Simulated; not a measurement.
Species: U40+. Configuration: [Kr] 4d10 4f6 (the NIST ground configuration). Calculated with a radial shooting solver on a logarithmic mesh with Libxc functionals: Dirac Kohn-Sham, PBEsol, spin-unpolarised, spherical densities, point nucleus; open shells fill j = l - 1/2 first.

Radial electron density D(r) = 4 pi r^2 rho(r):

r (bohr),D(r) (e/bohr)
0.00134,33.67
0.001523,39.33
0.001731,45.74
0.001967,52.92
0.002236,60.85
0.002541,69.51
0.002888,78.79
0.003283,88.55
0.003731,98.54
0.00424,108.5
0.004819,117.9
0.005477,126.5
0.006225,133.7
0.007075,138.9
0.008042,142.0
0.00914,142.5
0.01039,140.6
0.01181,136.8
0.01342,132.0
0.01525,127.5
0.01733,124.8
0.0197,125.5
0.02239,130.5
0.02545,139.8
0.02892,152.1
0.03261,164.0
0.03706,173.9
0.04212,177.8
0.04788,174.2
0.05441,164.4
0.06185,152.6
0.07029,144.5
0.07989,144.7
0.0908,153.2
0.1032,164.4
0.1173,169.3
0.1333,160.9
0.1515,139.2
0.1722,112.8
0.1957,93.75
0.2224,88.79
0.2528,94.50
0.2873,99.75
0.3266,94.35
0.3712,76.20
0.4218,51.42
0.4794,28.58
0.5449,12.88
0.6193,4.634
0.7039,1.303
0.8,0.2786
0.9093,0.04391
1.033,0.004930
1.175,0.0003791

D(r) has 4 maxima, at r = 0.00878, 0.0421, 0.116, 0.290 bohr, and minima at 0.0180, 0.0749, 0.219 bohr, inside which lie 2.07, 10.99, 30.15 electrons.

The run behind this took 0.16 s on one thread (processor not recorded).
